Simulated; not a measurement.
Gas-phase electronic energies from the program, PBE0-D4/def2-TZVP geometries. CCSD(T)/CBS is the MP2 limit (def2-TZVPP, def2-QZVPP) plus CCSD(T) − MP2 in def2-TZVPP, frozen cores. This one scheme is used for every species. One conformer a species, not always the lowest.

`N#CB(Cl)Cl` + `OC(O)O` → `N#COC(O)O` + `ClBCl`  (substitution at a C–B bond)

`N#CB(Cl)Cl`:

```xyz
5

N     0.779   -0.519   -1.963
C     0.367   -0.244   -0.923
B    -0.182    0.121    0.458
Cl   -0.885   -1.118    1.435
Cl   -0.080    1.760    0.993
```

`OC(O)O`:

```xyz
8

O    -0.994    0.978    0.015
C     0.019    0.095    0.304
O     1.215    0.588   -0.187
O    -0.161   -1.161   -0.290
H    -0.916    1.197   -0.922
H     0.030    0.007    1.400
H     1.784   -0.165   -0.372
H    -0.976   -1.539    0.053
```

`N#COC(O)O`:

Cartesian coordinates in Å:
```
N -1.376 -2.305 -0.330
C -1.216 -1.236 0.083
O -0.996 -0.057 0.519
C 0.168 0.611 -0.174
O 0.357 1.783 0.441
O 1.265 -0.184 -0.065
H -0.178 0.777 -1.197
H 0.848 1.626 1.258
H 1.129 -1.016 -0.536
```

`ClBCl`:

Z-matrix (Å, degrees):
```
B
Cl 1 1.734
Cl 1 1.734 2 120.7
H 1 1.187 2 119.7 3 180.0
```

```
     species  CCSD/CBS(def2) energy (Eh)
`N#CB(Cl)Cl`                 -1037.12834
    `OC(O)O`                  -265.94834
 `N#COC(O)O`                  -358.03151
     `ClBCl`                  -944.99918
```

(1) Work out ΔE.

Largest T1 diagnostic among the species: 0.014.

Results:

(1) ΔE = (-358.03151) + (-944.99918) − (-1037.12834) − (-265.94834) = 0.04599 Eh = +28.9 kcal/mol. CCSD(T)/CBS gives +28.4 kcal/mol.

Leaving LDA and LC-ωPBE aside and taking each functional with its dispersion term where it has one, the values, not all of them listed here, spread over 2.8 kcal/mol, from PBE-D4 to B2PLYP. LDA lies −1.3 kcal/mol from PBE without D4. From PBE to PBE0 (25 % exact exchange), in def2-TZVPP and without D4, ΔE moves by +1.0 kcal/mol. At CCSD(T), def2-SVP lies −1.5 kcal/mol from the extrapolated value and def2-TZVPP −0.6 kcal/mol.

Wall-clock times of runs on species here (4 to 9 atoms): PBE-D4/def2-TZVPP single point (4 runs), 1 to 1.8 s each; PBE0-D4/def2-TZVPP single point (4 runs), 1.1 to 2.1 s each; CCSD(T)/def2-SVP single point (4 runs), 0.61 to 4.3 s each; MP2/def2-QZVPP single point (2 runs), 11 to 14 s each; PBE0-D4/def2-TZVP relaxation (4 runs), 8 to 22 s each; PBE0-D4/def2-TZVP vibrational analysis (4 runs), 13 to 86 s each. They ran on 2 to 4 threads of AMD EPYC 7R13 or Arm Neoverse V2 (where recorded). Some hosts were shared, and the program was a development build.
